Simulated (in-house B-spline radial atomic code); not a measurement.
## Solving the quasi-particle equation for 7s of the actinium ion Ac⁺

Configuration [Rn] 7s2, start HSE06; correlation leaves out the 13 deepest shells. Computed with a B-spline radial code for spherical atoms: all electrons, scalar-relativistic (spin-free one-electron X2C), finite nucleus, each spin shell either full or empty, empty states to l = 9 with an (l + 1/2)⁻⁴ tail; G0W0 by contour deformation at full frequency.

At the mean-field level ε = -9.493 eV the matrix elements are Σx = -8.421 eV, v_xc = -7.386 eV and Σc(ε) = -1.674 eV, and the slope of the correlation self-energy is dΣc/dω = -0.1732. The quasi-particle energy solves E = ε + Σx − v_xc + Σc(E).

What does the linearised equation give?

Z = 1/(1 − dΣc/dω) = 1/1.1732 = 0.8524. The first-order shift is Σx − v_xc + Σc(ε) = -8.421 − (-7.386) + (-1.674) = -2.709 eV, so E ≈ ε + Z × shift = -9.493 + 0.8524 × (-2.709) = -11.802 eV.

How does that compare with the full solution and with static screening?

Solving the equation at full frequency dependence gives E = -11.862 eV, where Σc = -1.335 eV and the weight is 0.885; the linearised value is off by 60 meV. Leaving Z out would give -12.202 eV. Static COHSEX puts -3.084 eV in place of Σc and gives -13.612 eV, 1.75 eV deeper.

The calculation behind this needed 8.9 s of wall time on one thread of Arm Neoverse N1. The host was shared with other jobs.
